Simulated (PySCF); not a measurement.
A series of related molecules.

All values: PBE0/pcSseg-1 (PySCF) at GFN2-xTB geometries, gas phase, one conformer each.

(1) Rank by the highest Hirshfeld charge on any atom, lowest value first.
A. `[SiH2](O[SiH3])NCC1CC1`
B. `N#C[SiH2]O[SiH2]CC1CC1`
C. `O=C([SiH2]O[SiH3])C1CC1`

(2) Rank by LUMO energy, lowest first.
A. `O=C([SiH2]O[SiH3])C1CC1`
B. `[SiH3][SiH2]O[SiH2]CC1CC1`
C. `N#C[SiH2]O[SiH2]CC1CC1`
D. `C1CC1CN[SiH2]O[SiH3]`
E. `[SiH3]O[SiH2]C[C@H]1C[SiH2]1`
F. `N#CC1(C[SiH2]O[SiH3])CC1`

## Answers

(1) C (+0.399 e), A (+0.425 e), B (+0.462 e).

(2) A (-1.30 eV), C (-0.83 eV), B (-0.37 eV), F (0.06 eV), E (0.18 eV), D (0.37 eV).

All values together:

```json
{"SMILES": "[SiH3][SiH2]O[SiH2]CC1CC1", "formula": "C4H14OSi3", "μ (D)": "0.39", "HOMO (eV)": "-7.51", "LUMO (eV)": "-0.37", "lowest IAO charge (e)": "-0.892 (O)", "highest IAO charge (e)": "+1.025 (Si)", "lowest Hirshfeld charge (e)": "-0.305 (O)", "highest Hirshfeld charge (e)": "+0.406 (Si)"}
{"SMILES": "[SiH3]O[SiH2]C[C@H]1C[SiH2]1", "formula": "C3H12OSi3", "μ (D)": "0.70", "HOMO (eV)": "-6.55", "LUMO (eV)": "0.18", "lowest IAO charge (e)": "-0.890 (O)", "highest IAO charge (e)": "+1.020 (Si)", "lowest Hirshfeld charge (e)": "-0.305 (O)", "highest Hirshfeld charge (e)": "+0.407 (Si)"}
{"SMILES": "N#C[SiH2]O[SiH2]CC1CC1", "formula": "C5H11NOSi2", "μ (D)": "3.08", "HOMO (eV)": "-7.77", "LUMO (eV)": "-0.83", "lowest IAO charge (e)": "-0.880 (O)", "highest IAO charge (e)": "+1.033 (Si)", "lowest Hirshfeld charge (e)": "-0.296 (O)", "highest Hirshfeld charge (e)": "+0.462 (Si)"}
{"SMILES": "O=C([SiH2]O[SiH3])C1CC1", "formula": "C4H10O2Si2", "μ (D)": "3.02", "HOMO (eV)": "-6.98", "LUMO (eV)": "-1.30", "lowest IAO charge (e)": "-0.884 (O)", "highest IAO charge (e)": "+0.964 (Si)", "lowest Hirshfeld charge (e)": "-0.307 (O)", "highest Hirshfeld charge (e)": "+0.399 (Si)"}
{"SMILES": "N#CC1(C[SiH2]O[SiH3])CC1", "formula": "C5H11NOSi2", "μ (D)": "4.18", "HOMO (eV)": "-7.95", "LUMO (eV)": "0.06", "lowest IAO charge (e)": "-0.890 (O)", "highest IAO charge (e)": "+1.027 (Si)", "lowest Hirshfeld charge (e)": "-0.303 (O)", "highest Hirshfeld charge (e)": "+0.409 (Si)"}
{"SMILES": "[SiH3]O[SiH2]NCC1CC1", "formula": "C4H13NOSi2", "μ (D)": "0.76", "HOMO (eV)": "-6.67", "LUMO (eV)": "0.37", "lowest IAO charge (e)": "-0.890 (O)", "highest IAO charge (e)": "+1.142 (Si)", "lowest Hirshfeld charge (e)": "-0.302 (O)", "highest Hirshfeld charge (e)": "+0.425 (Si)"}
```

Conformers: `[SiH3:1][SiH2:2][O:3][SiH2:4][CH2:5][CH:6]1[CH2:7][CH2:8]1` with Si1–Si2–O3–Si4 172°, Si2–O3–Si4–C5 175°, O3–Si4–C5–C6 -179°, Si4–C5–C6–C7 -152°; `[SiH3:1][O:2][SiH2:3][CH2:4][C@H:5]1[CH2:6][SiH2:7]1` with O2–Si3–C4–C5 -179°, Si3–C4–C5–C6 74°; `[N:1]#[C:2][SiH2:3][O:4][SiH2:5][CH2:6][CH:7]1[CH2:8][CH2:9]1` with C2–Si3–O4–Si5 15°, Si3–O4–Si5–C6 55°, O4–Si5–C6–C7 -49°, Si5–C6–C7–C8 161°; `[O:1]=[C:2]([SiH2:3][O:4][SiH3:5])[CH:6]1[CH2:7][CH2:8]1` with O1–C2–Si3–O4 0°, C2–Si3–O4–Si5 0°, O1–C2–C6–C7 35°; `[N:1]#[C:2][C:3]1([CH2:4][SiH2:5][O:6][SiH3:7])[CH2:8][CH2:9]1` with C2–C3–C4–Si5 -64°, C3–C4–Si5–O6 -173°; `[SiH3:1][O:2][SiH2:3][NH:4][CH2:5][CH:6]1[CH2:7][CH2:8]1` with Si1–O2–Si3–N4 157°, O2–Si3–N4–C5 179°, Si3–N4–C5–C6 146°, N4–C5–C6–C7 89°.

Time and hardware: 6 timed runs behind this (PBE0/pcSseg-1 NMR shielding; inputs of 18 to 22 atoms) took 36 s to 2 min of wall time each (median 94 s), on one thread of Arm Neoverse V1 or Intel Xeon at 2.5 GHz. The hosts were shared with other jobs, which can slow a run.
